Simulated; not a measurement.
Reactions of C7H9Al (`[CH3][AlH][c]1ccccc1`).

Gas-phase electronic energies from the program, PBE0-D4/def2-TZVP geometries. CCSD(T)/CBS is the MP2 limit (def2-TZVPP, def2-QZVPP) plus CCSD(T) − MP2 in def2-TZVPP, frozen cores. This one scheme is used for every species. Functionals use def2-TZVPP. def2 core potentials past Kr. For Br, Te outer-core shells are correlated without core-valence functions, which leaves a few kJ/mol of doubt a bond. Scalar relativity is left out up to krypton. Each species was taken in one conformer, which may not be the lowest.

```csv
reaction,HF/CBS(def2) (kJ/mol),PBE0-D4 (kJ/mol),ωB97M-V (kJ/mol)
`[CH3][AlH][c]1ccccc1` + HBr → `[CH3][AlH][Br]` + benzene,-186,-166,-167
`[CH3][AlH][c]1ccccc1` + `[SiH3][TeH]` → `[CH3][AlH][Te][SiH3]` + benzene,-126,-130,-123
`[CH3][AlH][c]1ccccc1` + H₂ → benzene + `[CH3][AlH2]`,-38,-11,-12
`[CH3][AlH][c]1ccccc1` + `CC(F)(F)F` → `FC(F)(F)Cc1ccccc1` + `[CH3][AlH2]`,49,46,44
`[CH3][AlH][c]1ccccc1` + `[SiH3]S` → `[CH3][AlH][S][SiH3]` + benzene,-125,-126,-123
```

Question: Give the CCSD(T)/CBS values in the same order. (Estimate.)

Answer: the program gave: -167, -128, -8, 47, -124 kJ/mol.

Largest T1 diagnostic: 0.011, for `CC(F)(F)F`.

Wall-clock times of runs on species here: PBE0-D4/def2-TZVP vibrational analysis (7 runs), 0.15 to 62 s each. They ran on 2 threads of AMD EPYC 7R13 (where recorded). Some shared hosts; development build.
